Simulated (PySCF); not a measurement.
Someone meant to run MP2/cc-pVDZ run with PySCF on CHO (SMILES [CH]=O), doublet, geometry from GFN2-xTB.

Here is a job for PySCF.
```python
from pyscf import gto, scf, mp

mol = gto.Mole()
mol.atom = '''
    C     0.050778    0.585589    0.011343
    O     0.065822   -0.594113   -0.013409
    H    -0.831242    1.239366    0.039217
'''
mol.basis = 'cc-pvdz'
mol.charge = 0
mol.verbose = 5
mol.build()

mf = scf.UHF(mol)
mf.kernel()

pt = mp.MP2(mf)
pt.kernel()
print('E(MP2) = %.10f' % pt.e_tot)
mf.analyze()
```

Output, abridged:

```
Traceback (most recent call last):
  File "input.py", line 12, in <module>
  File "site-packages/pyscf/gto/mole.py", line 2604, in build
  File "site-packages/pyscf/gto/mole.py", line 2392, in nelec
RuntimeError: Electron number 15 and spin 0 are not consistent
Note mol.spin = 2S = Nalpha - Nbeta, not 2S+1
```

**Question.** Diagnose this run.

**Answer.** spin was left out for an open shell. The program stops before any SCF cycle: `RuntimeError: Electron number 15 and spin 0 are not consistent`. Mend: spin=1.
```diff
 mol.charge = 0
+mol.spin = 1
 mol.build()
```
The mended run converges to -113.55755 Eh.
